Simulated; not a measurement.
The numbers below are computed, except where a source is named.
Isoelectronic series with 80 electrons, all held in the configuration [Hg], which need not be the ground one along the series. Level of theory: scalar-relativistic Kohn-Sham, PBE, spin-polarised, spherical densities, finite nucleus; Fermi nuclear charge, rms radius of each element as measured or else 0.836 A^(1/3) + 0.57 fm (a radial shooting solver on a logarithmic mesh with Libxc functionals). Total energies (hartree) and mean radii <r> (bohr):

| ion | E (hartree) | 6s | 5d | 5p |
|---|---|---|---|---|
| Hg | -19617.9745 | 2.698 | 1.499 | 1.040 |
| At5+ | -22854.7544 | 1.775 | 1.102 | 0.8928 |
| Th10+ | -26410.6055 | 1.405 | 0.9076 | 0.7793 |
| Am15+ | -30305.4436 | 1.179 | 0.7812 | 0.6915 |
| Fm20+ | -34564.7642 | 1.019 | 0.6893 | 0.6215 |
| Db25+ | -39218.1818 | 0.8978 | 0.6184 | 0.5642 |
| Ds30+ | -44305.2220 | 0.8010 | 0.5616 | 0.5164 |
| Mc35+ | -49877.8397 | 0.7210 | 0.5147 | 0.4758 |

Run times: 8 timed runs behind this took 0.22 to 0.24 s of wall time each (median 0.23 s), on one thread (processor not recorded).
